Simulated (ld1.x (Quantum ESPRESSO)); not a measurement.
**PBE TM dataset for zirconium (Zr), scalar-relativistic all-electron reference.**

ld1.x (Quantum ESPRESSO) 7.5 input, shortened:

```
&input
   title='Zr', zed=40., rel=1, dft='PBE', iswitch=3,
   config='[Kr] 4d2 5s2 5p0'
 /
 &inputp
   pseudotype=2, tm=.true., lloc=-1, rcloc=1.80,
   nlcc=.false.
 /
3
4S  1  0   2.00   0.00  1.70  1.70  0.0
4P  2  1   6.00   0.00  1.35  1.35  0.0
4D  3  2   2.00   0.00  1.95  1.95  0.0
 &test
   configts(1)='4s2 4p6 4d2 5s2 5p0'
 /
```

Occupied shells without a wave of their own: 5s. They enter only through the test configuration that unscreens the potential.

Question: Does the generator finish with these settings?

Answer: Yes, a potential is produced.

Question: Estimate the cutoffs (Ry, on a coarse ladder) from which the occupation-weighted sum of valence levels, in a spherical-Bessel basis at the reference potential, stays within 10 and 1 mRy of its value at 400 Ry.

Answer: 60 Ry and 100 Ry.

Question: What does a ghost test show?

Answer: No extra level below or beside the all-electron valence levels (s, p, d, f tested).

Question: Which valence shell sets the plane-wave cutoff?

Answer: 4p: its level needs 80 Ry to come within 1 mRy, against 55 Ry for 4s.

Question: Tests: 4s2 4p6 4d2 5s1 5p0; 4s2 4p6 4d2 5s0 5p0; 4s2 4p6 4d1 5s0 5p0; 4s2 4p6 4d1 5s2 5p0; 4s2 4p6 4d2.5 5s1.5 5p0; 4s2 4p6 4d3 5s1 5p0; 4s2 4p6 4d3 5s0 5p0. Which has the largest error in its energy relative to the reference configuration, and how large is it?

Answer: 4s2 4p6 4d1 5s0 5p0, with -319 meV (all-electron minus pseudo) on +42.70 eV.

The run behind this took 1.6 s on one thread (processor not recorded).
